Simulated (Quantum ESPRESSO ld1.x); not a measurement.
All-electron atom: the californium ion Cf77+ in [Ar] 3d3. Method: scalar-relativistic Kohn-Sham, revPBE, spin-unpolarised, spherical densities, point nucleus; computed with ld1.x of Quantum ESPRESSO 7.5.

Unscreened Slater integrals over Kohn-Sham orbitals (eV).

\begin{tabular}{lr}
integral & value \\ \hline
F0(3d,3d) & 207.04 \\
F2(3d,3d) & 107.16 \\
F4(3d,3d) & 69.365 \\
F0(3d,3p) & 193.00 \\
F2(3d,3p) & 92.515 \\
G1(3d,3p) & 98.485 \\
G3(3d,3p) & 66.106 \\
F0(3d,3s) & 196.17 \\
G2(3d,3s) & 82.252 \\
F0(3d,2p) & 261.72 \\
F2(3d,2p) & 79.419 \\
G1(3d,2p) & 75.246 \\
G3(3d,2p) & 43.284 \\
F0(3p,3p) & 185.23 \\
F2(3p,3p) & 91.943 \\
F0(3p,3s) & 187.42 \\
G1(3p,3s) & 121.98 \\
F0(3p,2p) & 246.03 \\
F2(3p,2p) & 63.214 \\
G0(3p,2p) & 25.802 \\
G2(3p,2p) & 28.451 \\
F0(3s,3s) & 190.14 \\
F0(3s,2p) & 247.78 \\
G1(3s,2p) & 26.537 \\
F0(2p,2p) & 506.79 \\
F2(2p,2p) & 237.34 \\
\end{tabular}

Derived for the open shells (J is the average intra-shell exchange parameter used in DFT+U). 3d: Racah B = F2/49 - 5 F4/441 = 1.401 eV, C = 35 F4/441 = 5.505 eV, C/B = 3.93, F4/F2 = 0.647, J = (F2 + F4)/14 = 12.61 eV.

Timing: the run behind this took 0.87 s on one thread of Intel Xeon at 2.6 GHz. The host was shared with other jobs, which can slow a run.
